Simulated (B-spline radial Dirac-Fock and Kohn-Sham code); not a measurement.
# Fm⁵⁺: input and output of one calculation

ΔSCF core binding energies without Breit or QED terms, calculated with a radial atomic solver. Keys: rel is the Hamiltonian (dirac, or spin-free x2c and nr, where L3 and M5 stand for the whole 2p and 3d shells), method is hf or an exchange,correlation pair (spin-unpolarised, also for the hole states), nuc the nuclear model, radius_factor scales its radius, rmax is the box in bohr, h the logarithmic mesh step, order the B-spline order, points the quadrature points per cell, c_factor scales the speed of light, and damp, ndamp, maxit and tol steer the iteration. The run stops when the commutator error falls below 10·tol·max(1, Z/10), or the numerical noise floor, and the energy has settled to about 1e-8 Ha; the virial ratio is −V/T.

Input (task.json):

```json
{"items": [{"Z": 100, "q": 5, "cfg": [[1, 0, 2], [2, 0, 2], [2, 1, 6], [3, 0, 2], [3, 1, 6], [3, 2, 10], [4, 0, 2], [4, 1, 6], [4, 2, 10], [4, 3, 14], [5, 0, 2], [5, 1, 6], [5, 2, 10], [5, 3, 9], [6, 0, 2], [6, 1, 6]], "A": 257, "rrms": 5.8852, "do": "settings", "holes": ["K", "L3", "M5"],
  "settings": [{"rel": "dirac", "method": "hf", "nuc": "gauss", "radius_factor": 1.0, "rmax": 45.0, "h": 0.3, "order": 8, "points": 10, "c_factor": 1.0, "maxit": 60, "damp": 0.5, "ndamp": 3, "tol": 1e-08}]}]}
```

Command: `python xray2_run.py task.json out`

Ground-state iterations:

```
iter   energy (Ha)        error
   1   -34829.07815915  5.03e+00
   2   -34850.00271629  8.71e-01
   3   -34858.38291037  2.54e-01
   4   -34859.00384903  8.84e-02
   5   -34859.06867887  2.34e-02
   6   -34859.07650642  8.75e-03
   7   -34859.07749330  1.29e-03
   8   -34859.07752049  3.67e-04
   9   -34859.07752211  1.31e-05
  10   -34859.07752212  1.79e-06
  11   -34859.07752212  3.31e-08
```

The ground state converged in 11 iterations, with total energy -34859.07752 Ha, virial ratio 1.77748 and highest orbital energy -77.44 eV. ΔSCF binding energies: K (1s) 142992.0 eV, L3 (2p3/2) 21021.7 eV, M5 (3d5/2) 4581.1 eV.
